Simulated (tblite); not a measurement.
A geometry optimisation, step by step.

Species: C6H11O2 (doublet state).
Atom-mapped SMILES: `[H]/[C:1]=[C:2](/[CH2:3][OH:4])[CH2:5][O:6][CH2:7][CH3:8]` (hydrogens: H9 on C1; H10, H11 on C3; H12 on O4; H13, H14 on C5; H15, H16 on C7; H17, H18, H19 on C8)
Bond orders are those of one Lewis drawing.

Computed with GFN2-xTB (tblite), gas phase: L-BFGS steps from a force-field or distance-geometry start until the largest atomic force falls under 0.01 eV/Å. 10 of its 86 geometries are shown.

Step 0: E = -719.2637 eV, largest atomic force 3.086 eV/Å
```
atom  x, y, z in Å  |  force x, y, z in eV/Å
C1      2.067   -1.764    0.382   -0.638   1.329  -0.453
C2      1.537   -0.623   -0.024    1.076  -2.572   1.322
C3      2.195    0.693    0.286    0.001   0.999  -0.493
O4      3.003    1.075   -0.829    0.119  -0.495   0.379
C5      0.273   -0.554   -0.812   -0.776   0.351  -0.243
O6     -0.765   -0.047    0.021    0.100   0.007  -0.477
C7     -1.992    0.085   -0.683    0.162   0.120   0.655
C8     -3.030    0.627    0.283   -0.496   0.030   0.385
H9      2.471   -2.692    0.717   -0.223   0.511  -0.239
H10     1.437    1.481    0.446    0.240  -0.283  -0.291
H11     2.811    0.648    1.177    0.184  -0.184   0.322
H12     3.650    0.350   -0.930   -0.282   0.548  -0.116
H13    -0.016   -1.544   -1.179    0.021  -0.192  -0.070
H14     0.418    0.109   -1.685   -0.004   0.007   0.108
H15    -1.872    0.781   -1.520    0.060  -0.016  -0.208
H16    -2.310   -0.895   -1.047   -0.018  -0.143  -0.230
H17    -2.725    1.597    0.682    0.012  -0.154  -0.128
H18    -3.159   -0.056    1.134    0.106   0.179  -0.312
H19    -4.002    0.741   -0.215    0.354  -0.042   0.089
```

Step 9: E = -719.3992 eV, largest atomic force 0.111 eV/Å
```
atom  x, y, z in Å  |  force x, y, z in eV/Å
C1      2.058   -1.770    0.397   -0.042   0.058  -0.008
C2      1.533   -0.661    0.023    0.044  -0.099   0.024
C3      2.200    0.696    0.286    0.054  -0.033  -0.033
O4      2.992    1.075   -0.814   -0.008   0.070  -0.062
C5      0.256   -0.554   -0.807    0.051  -0.033   0.014
O6     -0.763   -0.033    0.008    0.003   0.018   0.007
C7     -1.992    0.090   -0.669   -0.051   0.011  -0.001
C8     -3.035    0.629    0.297    0.004   0.017  -0.008
H9      2.465   -2.686    0.702    0.000  -0.067   0.016
H10     1.440    1.468    0.390   -0.052  -0.001   0.048
H11     2.807    0.635    1.200   -0.064   0.029  -0.026
H12     3.660    0.398   -0.963    0.028  -0.001   0.017
H13    -0.024   -1.548   -1.190   -0.020   0.000   0.016
H14     0.442    0.110   -1.665    0.037   0.042  -0.015
H15    -1.879    0.771   -1.530   -0.002   0.005   0.017
H16    -2.306   -0.892   -1.061    0.006   0.000   0.014
H17    -2.722    1.597    0.681    0.000  -0.036  -0.011
H18    -3.155   -0.054    1.135    0.018   0.019  -0.029
H19    -3.987    0.738   -0.216   -0.005   0.002   0.019
```

Step 19: E = -719.4073 eV, largest atomic force 0.097 eV/Å
```
atom  x, y, z in Å  |  force x, y, z in eV/Å
C1      2.074   -1.785    0.423    0.057   0.036   0.044
C2      1.544   -0.690    0.023   -0.006   0.014   0.071
C3      2.187    0.684    0.271    0.019   0.035  -0.011
O4      2.958    1.091   -0.834   -0.014   0.006  -0.066
C5      0.267   -0.559   -0.805    0.018  -0.007  -0.006
O6     -0.748   -0.009    0.001   -0.023  -0.047  -0.008
C7     -1.985    0.098   -0.670   -0.015   0.003  -0.014
C8     -3.029    0.632    0.299    0.030   0.003  -0.013
H9      2.417   -2.735    0.709   -0.075  -0.041  -0.045
H10     1.389    1.419    0.380    0.023   0.044   0.031
H11     2.803    0.662    1.179   -0.057  -0.047   0.034
H12     3.682    0.465   -0.952   -0.018   0.022   0.007
H13    -0.039   -1.542   -1.192   -0.003  -0.007   0.000
H14     0.488    0.110   -1.651   -0.029  -0.020  -0.069
H15    -1.883    0.774   -1.535    0.003   0.002   0.003
H16    -2.293   -0.890   -1.052    0.028   0.002   0.010
H17    -2.713    1.601    0.677   -0.011  -0.032   0.043
H18    -3.140   -0.057    1.134    0.016   0.060   0.001
H19    -3.988    0.742   -0.202    0.056  -0.026  -0.011
```

Step 28: E = -719.4593 eV, largest atomic force 0.176 eV/Å
```
atom  x, y, z in Å  |  force x, y, z in eV/Å
C1      2.154   -1.746    0.498   -0.101   0.035  -0.018
C2      1.556   -0.704    0.040    0.021   0.015  -0.001
C3      2.157    0.685    0.263    0.034   0.043   0.007
O4      2.883    1.100   -0.868    0.023   0.116   0.020
C5      0.287   -0.590   -0.813    0.024  -0.036   0.039
O6     -0.713   -0.006   -0.014   -0.052  -0.064   0.035
C7     -1.958    0.102   -0.669   -0.045   0.006  -0.008
C8     -2.998    0.637    0.307    0.038  -0.021  -0.011
H9      2.219   -2.793    0.645   -0.137  -0.007  -0.111
H10     1.348    1.402    0.396   -0.038   0.047  -0.005
H11     2.787    0.677    1.158    0.033   0.028   0.031
H12     3.684    0.569   -0.928    0.012  -0.041  -0.050
H13    -0.039   -1.569   -1.193    0.036  -0.065   0.079
H14     0.512    0.064   -1.672    0.062  -0.041  -0.004
H15    -1.871    0.774   -1.539    0.032  -0.003   0.026
H16    -2.265   -0.889   -1.045   -0.004   0.032   0.027
H17    -2.695    1.608    0.694    0.007  -0.049  -0.084
H18    -3.103   -0.043    1.149   -0.002  -0.004  -0.039
H19    -3.954    0.731   -0.204    0.055   0.011   0.066
```

Step 38: E = -719.5079 eV, largest atomic force 0.064 eV/Å
```
atom  x, y, z in Å  |  force x, y, z in eV/Å
C1      2.125   -1.738    0.509    0.017  -0.016  -0.011
C2      1.578   -0.660    0.058   -0.014   0.020  -0.026
C3      2.162    0.726    0.278    0.012   0.026   0.004
O4      2.890    1.170   -0.845   -0.002  -0.018  -0.034
C5      0.306   -0.623   -0.791   -0.048   0.011  -0.013
O6     -0.708   -0.052   -0.004   -0.011   0.005   0.007
C7     -1.944    0.083   -0.674    0.028   0.010   0.001
C8     -2.971    0.631    0.305    0.022  -0.028  -0.017
H9      1.982   -2.791    0.506   -0.010  -0.019   0.008
H10     1.348    1.442    0.410   -0.002  -0.016   0.020
H11     2.796    0.722    1.170    0.004   0.012   0.063
H12     3.648    0.588   -0.964   -0.001   0.004  -0.022
H13     0.023   -1.635   -1.117    0.002  -0.027   0.022
H14     0.512   -0.012   -1.684   -0.021   0.036   0.027
H15    -1.826    0.768   -1.528   -0.020  -0.035  -0.027
H16    -2.271   -0.897   -1.061    0.024   0.039   0.004
H17    -2.654    1.603    0.674   -0.008  -0.027  -0.023
H18    -3.070   -0.043    1.151    0.003   0.006  -0.001
H19    -3.935    0.728   -0.190    0.028   0.018   0.018
```

Step 47: E = -719.5096 eV, largest atomic force 0.019 eV/Å
```
atom  x, y, z in Å  |  force x, y, z in eV/Å
C1      2.125   -1.739    0.502    0.000  -0.002   0.005
C2      1.578   -0.658    0.059   -0.003   0.005  -0.009
C3      2.164    0.728    0.281    0.003   0.011   0.002
O4      2.888    1.171   -0.845   -0.003  -0.002   0.000
C5      0.303   -0.621   -0.786   -0.016   0.009   0.001
O6     -0.711   -0.051    0.000    0.001   0.009   0.007
C7     -1.942    0.081   -0.676    0.010  -0.005   0.004
C8     -2.968    0.630    0.302   -0.002  -0.006  -0.013
H9      1.971   -2.792    0.501    0.003  -0.011  -0.004
H10     1.349    1.441    0.418    0.003  -0.003  -0.003
H11     2.796    0.725    1.177    0.016  -0.004   0.006
H12     3.644    0.586   -0.974   -0.019   0.004   0.001
H13     0.024   -1.636   -1.107   -0.003   0.002  -0.006
H14     0.501   -0.004   -1.678    0.012  -0.004   0.004
H15    -1.826    0.761   -1.536    0.003  -0.011   0.002
H16    -2.264   -0.900   -1.062   -0.003   0.001   0.004
H17    -2.647    1.601    0.669    0.002  -0.013   0.001
H18    -3.065   -0.045    1.148    0.002   0.013  -0.002
H19    -3.931    0.731   -0.190   -0.006   0.004  -0.002
```

Step 57: E = -719.5102 eV, largest atomic force 0.033 eV/Å
```
atom  x, y, z in Å  |  force x, y, z in eV/Å
C1      2.125   -1.742    0.501   -0.002   0.009  -0.005
C2      1.578   -0.657    0.064    0.000   0.009  -0.002
C3      2.166    0.728    0.288    0.007   0.002   0.001
O4      2.876    1.174   -0.845   -0.001  -0.005   0.003
C5      0.304   -0.614   -0.781   -0.008   0.006   0.007
O6     -0.709   -0.042    0.003    0.003   0.007   0.010
C7     -1.940    0.075   -0.675    0.009  -0.007   0.005
C8     -2.969    0.630    0.297    0.007   0.005  -0.013
H9      1.970   -2.794    0.489    0.000  -0.004   0.003
H10     1.354    1.442    0.438    0.001  -0.021   0.004
H11     2.811    0.720    1.175    0.003  -0.006   0.002
H12     3.623    0.583   -0.989   -0.004   0.007  -0.008
H13     0.016   -1.626   -1.105    0.024  -0.007  -0.010
H14     0.507    0.004   -1.671    0.003  -0.007   0.003
H15    -1.822    0.743   -1.545   -0.030   0.007   0.013
H16    -2.257   -0.911   -1.050   -0.010  -0.007   0.007
H17    -2.642    1.600    0.662   -0.007   0.005   0.001
H18    -3.072   -0.040    1.146    0.001   0.009  -0.020
H19    -3.930    0.737   -0.197    0.004  -0.002  -0.001
```

Step 66: E = -719.5113 eV, largest atomic force 0.016 eV/Å
```
atom  x, y, z in Å  |  force x, y, z in eV/Å
C1      2.126   -1.748    0.498    0.000   0.010  -0.001
C2      1.582   -0.657    0.074   -0.001  -0.001  -0.003
C3      2.173    0.724    0.303    0.003  -0.002  -0.002
O4      2.851    1.183   -0.846    0.004   0.009   0.010
C5      0.311   -0.604   -0.776   -0.006   0.001   0.001
O6     -0.704   -0.029    0.003    0.000   0.003   0.004
C7     -1.940    0.065   -0.671    0.005  -0.007  -0.002
C8     -2.971    0.636    0.288    0.009  -0.001  -0.004
H9      1.965   -2.800    0.474   -0.001  -0.009   0.010
H10     1.363    1.433    0.480    0.006  -0.003   0.005
H11     2.841    0.708    1.172    0.002  -0.007  -0.008
H12     3.588    0.588   -1.023    0.002   0.010  -0.003
H13     0.024   -1.614   -1.106   -0.003  -0.004  -0.001
H14     0.524    0.015   -1.663   -0.005   0.001  -0.002
H15    -1.835    0.715   -1.555    0.004  -0.003  -0.001
H16    -2.251   -0.933   -1.019   -0.012  -0.004  -0.010
H17    -2.641    1.607    0.648   -0.005   0.002  -0.003
H18    -3.088   -0.027    1.141   -0.006   0.010  -0.002
H19    -3.926    0.746   -0.219    0.003  -0.005   0.013
```

Step 76: E = -719.5120 eV, largest atomic force 0.017 eV/Å
```
atom  x, y, z in Å  |  force x, y, z in eV/Å
C1      2.125   -1.751    0.497   -0.017  -0.002  -0.003
C2      1.586   -0.659    0.071   -0.011  -0.004   0.009
C3      2.183    0.719    0.311   -0.005  -0.010  -0.002
O4      2.839    1.204   -0.840   -0.011  -0.004   0.005
C5      0.312   -0.600   -0.776    0.003  -0.001  -0.001
O6     -0.706   -0.030    0.005    0.005   0.001   0.000
C7     -1.943    0.056   -0.670    0.008  -0.003  -0.005
C8     -2.974    0.642    0.282    0.010  -0.009  -0.007
H9      1.961   -2.802    0.481    0.004   0.004  -0.002
H10     1.376    1.423    0.519    0.013   0.001   0.001
H11     2.868    0.683    1.167   -0.005   0.004  -0.016
H12     3.571    0.612   -1.049   -0.002   0.008   0.009
H13     0.025   -1.609   -1.111    0.006  -0.004   0.003
H14     0.524    0.022   -1.660   -0.006   0.009   0.000
H15    -1.837    0.693   -1.563    0.004   0.011   0.002
H16    -2.255   -0.946   -1.007   -0.005  -0.004   0.008
H17    -2.641    1.617    0.629   -0.008  -0.009  -0.007
H18    -3.095   -0.010    1.142    0.009   0.009   0.004
H19    -3.929    0.747   -0.226    0.009   0.003   0.003
```

Step 85: E = -719.5126 eV, largest atomic force 0.008 eV/Å
```
atom  x, y, z in Å  |  force x, y, z in eV/Å
C1      2.115   -1.760    0.502    0.003   0.001   0.002
C2      1.586   -0.663    0.073   -0.002   0.000   0.003
C3      2.187    0.712    0.317   -0.003  -0.002   0.001
O4      2.808    1.220   -0.842    0.001  -0.001   0.004
C5      0.315   -0.599   -0.776    0.001   0.000   0.000
O6     -0.703   -0.032    0.005    0.001  -0.003   0.004
C7     -1.940    0.048   -0.669    0.002   0.001   0.000
C8     -2.969    0.647    0.275    0.001  -0.001  -0.001
H9      1.944   -2.810    0.483    0.001   0.004  -0.001
H10     1.383    1.410    0.558   -0.003  -0.004   0.002
H11     2.894    0.665    1.153   -0.003   0.003  -0.003
H12     3.556    0.653   -1.063   -0.004  -0.004  -0.004
H13     0.029   -1.606   -1.116    0.001   0.001  -0.003
H14     0.527    0.029   -1.657    0.003   0.001  -0.002
H15    -1.834    0.674   -1.569   -0.001   0.000  -0.002
H16    -2.255   -0.958   -0.992   -0.002   0.004  -0.003
H17    -2.638    1.627    0.607    0.001  -0.001  -0.003
H18    -3.088    0.009    1.147    0.005   0.005   0.003
H19    -3.925    0.744   -0.233   -0.002  -0.003   0.003
```

Q: Summarise the path.

A: The energy falls by 24.01 kJ/mol from step 0 to step 85; nine tenths of that is first reached at step 32. It falls at every step. The largest force goes from 3.086 to 0.008 eV/Å. Among the bonds C2–C5 changes most, from 1.492 to 1.530 Å; the atoms move by 0.190 Å rms after alignment.

Q: Follow the three bonds and two angles with the largest change from start to end.

A: 
```csv
step,E above end (kJ/mol),largest force (eV/Å),C2–C5 (Å),C1=C2 (Å),C5–O6 (Å),C2–C1–H9 (°),C3–C2–C5 (°)
0,24.01,3.086,1.492,1.322,1.424,178.6,116.1
4,12.01,0.219,1.526,1.280,1.408,178.1,113.6
7,11.23,0.115,1.527,1.282,1.406,178.1,113.6
11,10.78,0.073,1.526,1.281,1.406,178.6,112.9
15,10.57,0.055,1.528,1.282,1.407,178.0,112.3
18,10.29,0.092,1.529,1.282,1.407,175.4,111.5
22,9.32,0.357,1.530,1.279,1.411,164.3,109.7
26,6.56,0.408,1.541,1.292,1.405,149.6,109.2
30,3.68,0.283,1.527,1.286,1.409,145.3,110.8
33,1.55,0.132,1.529,1.290,1.405,141.6,112.6
37,0.56,0.085,1.530,1.290,1.404,141.0,112.0
41,0.34,0.034,1.531,1.291,1.404,140.2,112.3
44,0.31,0.018,1.531,1.291,1.404,140.4,112.3
48,0.28,0.016,1.530,1.291,1.403,140.0,112.3
52,0.27,0.016,1.530,1.291,1.403,140.3,112.3
55,0.25,0.030,1.529,1.290,1.403,140.2,112.3
59,0.20,0.040,1.530,1.291,1.403,140.0,112.0
63,0.15,0.035,1.529,1.290,1.403,140.1,112.1
67,0.12,0.023,1.530,1.291,1.403,139.9,112.0
70,0.10,0.017,1.530,1.291,1.403,140.0,112.0
74,0.07,0.029,1.530,1.291,1.403,140.1,112.3
78,0.04,0.028,1.531,1.291,1.404,139.9,112.3
81,0.02,0.018,1.530,1.291,1.403,139.8,112.4
85,0.00,0.008,1.530,1.291,1.403,140.0,112.3
```

The cost below is that of the whole relaxation. The run took 0.59 s of wall time on one thread of an Arm Neoverse V1 (shared host).
